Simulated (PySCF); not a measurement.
## NMR data sheet: C$_{7}$H$_{8}$FOP

```yaml
Formula: C7H8FOP
SMILES: C[P@@H](=O)c1ccc(F)cc1
InChI: InChI=1S/C7H8FOP/c1-10(9)7-4-2-6(8)3-5-7/h2-5,10H,1H3
Point_group_of_the_computed_structure: C1
Carbon_signals: 5
Proton_signals: 4
```

Bonds (- single, = double, # triple, : aromatic): C1-P2, P2=O3, P2-C4, C4:C5, C5:C6, C6:C7, C7-F8, C7:C9, C9:C10, C10:C4. C1 carries H11, H12, H13; P2 carries H14; C5 carries H15; C6 carries H16; C9 carries H17; C10 carries H18. Stereochemistry as in C[P@@H](=O)c1ccc(F)cc1.

[PySCF 2.14: geometry: PBE0-D3(BJ)/def2-SVP; shielding tensors at PBE0/pcSseg-1 (GIAO); single conformer; one averaged value for each set of equivalent atoms; no solvent; non-relativistic Hamiltonian]

References, each an isolated molecule treated in the same way: 1H (31.27 ppm) and 13C (184.41 ppm) vs TMS; CFCl3 for 19F (177.25 ppm); 31P (310.13 ppm) against H3PO4; H2O for 17O (334.56 ppm).

| carbon | δC, type | δH (multiplicity) | HMBC from (2–3 bonds) | span of the C tensor (ppm) |
| --- | --- | --- | --- | --- |
| C1 | 19.5, CH3 | 1.42 (m) | H14 | 37 |
| C4 | 133.4, C | – | H14, H15/H18, H16/H17, H11/H12/H13 | 202 |
| C5/C10 | 138.3, CH | 7.82 (m) | H14, H15/H18, H16/H17 | 241 |
| C6/C9 | 120.9, CH | 7.25 (m) | H15/H18, H16/H17 | 189 |
| C7 | 172.6, C | – | H15/H18, H16/H17 | 165 |

Other nuclei:
| atoms | nucleus | environment | δ (ppm) | σ (ppm) |
| --- | --- | --- | --- | --- |
| H14 | 1H | hydrogen on a phosphorus bonded to 2 C, O | 7.82 | 23.45 |
| F8 | 19F | aryl fluorine | -104.6 | 281.8 |
| P2 | 31P | phosphorus bonded to 2 C, O, H | -19.3 | 329.4 |
| O3 | 17O | P=O oxygen | 84.4 | 250.2 |

1. δC 172.6: aromatic carbon bearing fluorine; an ipso carbon deshielded by its heteroatom.
2. δC 138.3, 120.9: aromatic CH.
3. δC 133.4: substituted aromatic carbon.
4. δH 7.82: hydrogen on a phosphorus bonded to 2 C, O.
5. δH 7.82, 7.25: hydrogen on an aromatic CH; ring-current deshielding.

Splittings by 19F and 31P in the carbon and heteronuclear signals aren't shown, as no couplings were computed. Shifts are as computed. Against solution values, carbons near 30 ppm lie about +2 ppm off and those near 130 ppm about +5 ppm. Of 1313 compounds with measured shifts, 239 miss one by over three times the rms of a fit or turn the order of signals round; such compounds aren't used in these exercises. Unscaled 19F shifts against computed CFCl3 carry errors that often reach 10 to 50 ppm. Experimental scales use liquid or dissolved standards, which lie at an offset from isolated H2O (liquid H2O: subtract about 36 ppm) and H3PO4. Multiplicities follow the n + 1 count of equivalent neighbours, as no J values were calculated; m marks all less simple cases, F and P coupling included.

Run time: the PBE0/pcSseg-1 NMR shielding run behind this (18 atoms in its input) took 50 s on one thread of Arm Neoverse V1, with a peak memory of 1 GiB. The host was shared, so the time is rough.
